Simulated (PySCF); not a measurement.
The 12-electron isoelectronic series, spin-free X2C

All values are computed (PySCF 2.14, energy differences of UHF-based or UKS calculations, no spin-orbit coupling). Each ion has its own even-tempered basis scaled to its charge (17s12p4d4f for the first); frozen: 1s2. Ionisation energies in eV, correlation energies of the ion in mhartree.

```json
{"ion": "Bi⁷¹⁺", "configuration": "[Ne] 3s2 (1S)", "UHF": "9279.5", "MP2 (outer shells)": "9282.7", "CCSD (outer shells)": "9283.0", "CCSD(T) (outer shells)": "9283.0", "LDA": "9284.9", "PBE": "9290.8", "PBE0": "9288.2", "E_corr MP2": "-488.7", "NIST (with spin-orbit, Breit and QED)": "9270 ± 60 (t)"}
{"ion": "Po⁷²⁺", "configuration": "[Ne] 3s2 (1S)", "UHF": "9558.4", "MP2 (outer shells)": "9561.6", "CCSD (outer shells)": "9561.8", "CCSD(T) (outer shells)": "9561.8", "LDA": "9563.8", "PBE": "9569.9", "PBE0": "9567.3", "E_corr MP2": "-489.9", "NIST (with spin-orbit, Breit and QED)": "9550 ± 70 (t)"}
{"ion": "At⁷³⁺", "configuration": "[Ne] 3s2 (1S)", "UHF": "9842.8", "MP2 (outer shells)": "9846.0", "CCSD (outer shells)": "9846.2", "CCSD(T) (outer shells)": "9846.2", "LDA": "9848.3", "PBE": "9854.6", "PBE0": "9851.9", "E_corr MP2": "-490.0", "NIST (with spin-orbit, Breit and QED)": "9830 ± 90 (t)"}
{"ion": "Rn⁷⁴⁺", "configuration": "[Ne] 3s2 (1S)", "UHF": "10133.5", "MP2 (outer shells)": "10136.6", "CCSD (outer shells)": "10136.9", "CCSD(T) (outer shells)": "10136.9", "LDA": "10139.0", "PBE": "10145.4", "PBE0": "10142.7", "E_corr MP2": "-491.4", "NIST (with spin-orbit, Breit and QED)": "10120 ± 90 (t)"}
{"ion": "Fr⁷⁵⁺", "configuration": "[Ne] 3s2 (1S)", "UHF": "10429.3", "MP2 (outer shells)": "10432.4", "CCSD (outer shells)": "10432.6", "CCSD(T) (outer shells)": "10432.6", "LDA": "10434.8", "PBE": "10441.4", "PBE0": "10438.7", "E_corr MP2": "-492.9", "NIST (with spin-orbit, Breit and QED)": "10420 ± 100 (t)"}
{"ion": "Ra⁷⁶⁺", "configuration": "[Ne] 3s2 (1S)", "UHF": "10731.0", "MP2 (outer shells)": "10734.2", "CCSD (outer shells)": "10734.4", "CCSD(T) (outer shells)": "10734.4", "LDA": "10736.6", "PBE": "10743.4", "PBE0": "10740.6", "E_corr MP2": "-494.2", "NIST (with spin-orbit, Breit and QED)": "10720 ± 110 (t)"}
{"ion": "Th⁷⁸⁺", "configuration": "[Ne] 3s2 (1S)", "UHF": "11353.2", "MP2 (outer shells)": "11356.3", "CCSD (outer shells)": "11356.5", "CCSD(T) (outer shells)": "11356.5", "LDA": "11358.9", "PBE": "11366.1", "PBE0": "11363.1", "E_corr MP2": "-496.1", "NIST (with spin-orbit, Breit and QED)": "11340 ± 120 (t)"}
{"ion": "Pa⁷⁹⁺", "configuration": "[Ne] 3s2 (1S)", "UHF": "11673.4", "MP2 (outer shells)": "11676.5", "CCSD (outer shells)": "11676.7", "CCSD(T) (outer shells)": "11676.7", "LDA": "11679.1", "PBE": "11686.5", "PBE0": "11683.5", "E_corr MP2": "-497.8", "NIST (with spin-orbit, Breit and QED)": "11660 ± 140 (t)"}
{"ion": "U⁸⁰⁺", "configuration": "[Ne] 3s2 (1S)", "UHF": "11999.9", "MP2 (outer shells)": "12002.9", "CCSD (outer shells)": "12003.1", "CCSD(T) (outer shells)": "12003.1", "LDA": "12005.6", "PBE": "12013.2", "PBE0": "12010.1", "E_corr MP2": "-498.3", "NIST (with spin-orbit, Breit and QED)": "11990 ± 150 (t)"}
```

(1) Interpolate the row of Ac⁷⁷⁺.

Each ion has its own basis, so a series isn't perfectly smooth.

NIST values marked (s) are semi-empirical, (t) theoretical. Open shells are high-spin determinants of the terms that Hund's rules give.

Results:

(1) configuration [Ne] 3s2 (1S); UHF 11039.4; MP2 (outer shells) 11042.5; CCSD (outer shells) 11042.7; CCSD(T) (outer shells) 11042.7; LDA 11045.0; PBE 11052.0; PBE0 11049.1; E_corr MP2 -494.7; NIST (with spin-orbit, Breit and QED) 11030 ± 120 (t).
